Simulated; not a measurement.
Reactions of C$_{3}$H$_{8}$SSi (`C=C([SiH3])SC`).

Calculated with an electronic-structure code (gas phase, PBE0-D4/def2-TZVP geometries, no zero-point term in ΔE). CBS: MP2 limit from def2 TZ/QZ plus the TZ coupled-cluster correction, frozen cores. This one scheme is used for every species. Triplets are unrestricted, without spin–orbit coupling. Elements past krypton have def2 core potentials. For In outer-core shells are correlated without core-valence functions, which leaves a few kJ/mol of doubt a bond. One conformer a species, not always the lowest.

```tsv
reaction	CCSD/CBS(def2) (kJ/mol)	CCSD(T)/CBS(def2) (kJ/mol)
`C=C([SiH3])SC` → `C=CSC` + `[SiH2]`	231	238
`C=C([SiH3])SC` + H–F → `C=C(F)SC` + SiH₄	75	78
`C=C([SiH3])SC` → `C=CCS[SiH3]`	-63	-60
`C=C([SiH3])SC` + `[NH2][InH][OH]` → `C[NH][InH][OH]` + `C=C([SiH3])S`	40	41
`C=C([SiH3])SC` + `BO` → `BOC(=C)[SiH3]` + CH₃SH	42	45
`C=C([SiH3])SC` → `[CH2]` (triplet) + `C=C([SiH3])S`	420	433
`C=C([SiH3])SC` + CH₃NH₂ → `C=C([SiH3])NC` + CH₃SH	10	12
`C=C([SiH3])SC` + `[BH2][AlH2]` → `[BH2][AlH][SiH3]` + `C=CSC`	-9	-8
`C=C([SiH3])SC` → `C=CSC[SiH3]`	7	8
`C=C([SiH3])SC` + H₂O → `C=C(O)SC` + SiH₄	63	64
```

Largest T1 diagnostic: 0.016, for `[NH2][InH][OH]`.

Wall-clock times of runs on species here (2 to 14 atoms): PBE0-D4/def2-TZVP vibrational analysis (15 runs), 0.8 s to 3.4 min each; PBE0-D4/def2-TZVP relaxation (21 runs), 0.76 to 62 s each. They ran on 2 to 4 threads of various AMD EPYC, Arm Neoverse and Intel Xeon processors (where recorded). Some hosts were shared with other jobs. The program was a development build.
